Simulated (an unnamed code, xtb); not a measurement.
One start relaxed at several levels (xtb for GFN2-xTB, else the unnamed code in def2-TZVP with def2 ECPs; the unnamed code runs restricted): NbO2F, start shape: T-shaped, trans O/O.

```xyz
4

Nb     0.0300    -0.4184     0.3840
O      0.6884     0.9772     1.8530
O     -0.6284    -1.8140    -1.0849
F     -0.0900     1.2551    -1.1520
```
Charge 0, spin multiplicity 1.

The start has about C2v symmetry, which a relaxation tends to keep; saddle points are then followed down their imaginary modes, and whether a run stops on one can hang on numerical noise. Bonds are judged by distance (1.2 times the sum of covalent radii, 1.32 for bridging hydrogen, 1.5 where pieces are held stiffly; atoms across a flat four-ring of two O, N, S or halogen bridges, and doubly bridged s-block atoms, are not joined).

```tsv
level	first stationary point	lowering from it (kcal/mol)	final structure	point group	F–Nb bonds (Å)	Nb–O bonds (Å)	lowest mode (cm⁻¹)	rough cost (core-s, shared machine)
GFN2-xTB	minimum	0.0	same bonds, pyramidal, angles summing to 314°	Cs	1.891	1.718	184	-
PBE0-D3(BJ)	first-order saddle, 147i cm⁻¹	3.9	same bonds, pyramidal, angles summing to 335°	Cs	1.898	1.705	176	100
```

GFN2-xTB: The run left the plane of its flat start without a push: numerical noise or an electronic solution of lower symmetry broke it.
